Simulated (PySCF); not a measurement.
Correlation energy of Mg (magnesium, neutral)

[Ne] 3s1 3p1, high-spin 3P determinant (an excited configuration). Calculation: PySCF 2.14, in aug-cc-pCVTZ-DK; scalar relativity by spin-free X2C-1e. Frozen: 1s2; 10 electrons correlated.

| level | correlation energy (mhartree) |
| --- | --- |
| CCSD | -271.45 |
| (T) | -2.25 |
| CCSD(T) | -273.70 |

Diagnostics: T1 = 0.0056, D1 = 0.0222, largest double amplitude 0.033.

Problem. Is a single reference adequate?

Solution. Yes: T1 lies below 0.03 and no double amplitude reaches 0.07.
